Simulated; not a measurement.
InMe3 (C3H9In). The state is a singlet with charge 0. Geometry PBE-D4/def2-SVP; atoms count from 1.

Cartesian coordinates in Å:
```
C -0.892 1.697 1.066
C -0.389 -0.276 -2.142
C 1.286 -1.417 1.074
In 0.005 0.003 -0.002
H -0.566 1.741 2.123
H -1.998 1.611 1.036
H -0.618 2.647 0.564
H -0.929 -1.233 -2.298
H 0.569 -0.340 -2.697
H -0.995 0.549 -2.562
H 1.700 -2.194 0.402
H 0.701 -1.912 1.876
H 2.124 -0.875 1.559
```

In the def2 sets In takes a core potential; there is no spin–orbit coupling.

Estimate the Mulliken populations from the PBE0/def2-TZVP orbitals of the program.


| atom | charge (e) |
| --- | --- |
| C1 | -0.69 |
| C2 | -0.69 |
| C3 | -0.69 |
| In4 | 0.83 |
| H5 | 0.14 |
| H6 | 0.14 |
| H7 | 0.14 |
| H8 | 0.14 |
| H9 | 0.14 |
| H10 | 0.14 |
| H11 | 0.14 |
| H12 | 0.14 |
| H13 | 0.14 |
Mulliken values depend strongly on the basis.

And the Mayer bond orders between heavy atoms (over 0.3)?

C1–In4 0.87 (2.19 Å); C2–In4 0.87 (2.19 Å); C3–In4 0.87 (2.19 Å).
